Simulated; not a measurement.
Ideal-gas functions of Al₃H₃OS, SMILES `[OH][AlH][Al]1[AlH][S]1` at 800 K and 1 bar, from a frequency run at PBE0-D4/def2-TZVP.

Molar mass 132.04 g/mol, point group C1 (symmetry number 1), electronic degeneracy 1, moments of inertia 99.042, 661.352, 709.172 u Å². Harmonic wavenumbers (cm⁻¹, unscaled): 18, 60, 70, 165, 250, 333, 340, 393, 432, 472, 520, 556, 578, 676, 844, 1920, 1927, 3964.

Use S(trans) = R[1.5 ln M + 2.5 ln T − 1.1517]; rotational temperatures θ = 24.2544 K / I; S(rot) = R[ln(√π/σ · √(T³/θAθBθC)) + 1.5]; for each mode x = 1.438777 ν̃/T, S = R[x/(eˣ − 1) − ln(1 − e⁻ˣ)] and H = RT x/(eˣ − 1); 1 cm⁻¹ = 0.0119627 kJ/mol; R = 8.31446 J/(mol·K).

**Question.** By hand: the entropy, in J/(mol·K).

**Answer.** Translation 190.3. Rotation: θ = 0.2449, 0.0367, 0.0342 K, giving 134.2. Vibration, mode by mode: 36.84, 26.83, 25.55, 18.45, 15.03, 12.70, 12.53, 11.37, 10.62, 9.92, 9.17, 8.65, 8.36, 7.18, 5.60, 1.21, 1.19, 0.05, in all 221.3. Electronic 0.0. Sum 545.8 J/(mol·K).

**Question.** By hand: H − E and G − E in kJ/mol, counted from the electronic energy.

**Answer.** Zero-point energy ½ × 13518 × 0.0119627 = 80.9; thermal vibration 72.4; translation, rotation and pV give 4 RT = 26.6. H − E = 179.9 kJ/mol, and G − E = 179.9 − 800 × 545.8/1000 = -256.7 kJ/mol.

Vibration gives 41 % of the entropy, 89.2 J/(mol·K) of it from the modes under 150 cm⁻¹: soft modes count most, and the harmonic formula is weakest for them. The sum counts one conformer and one mirror image; others add a mixing term.

Wall times of runs on this molecule (8 atoms): PBE0-D4/def2-TZVP relaxation, 60 s; PBE0-D4/def2-TZVP vibrational analysis, 3.7 min. They ran on 2 threads of Arm Neoverse V1. The hosts were shared, so the times are rough. The program was a development build.
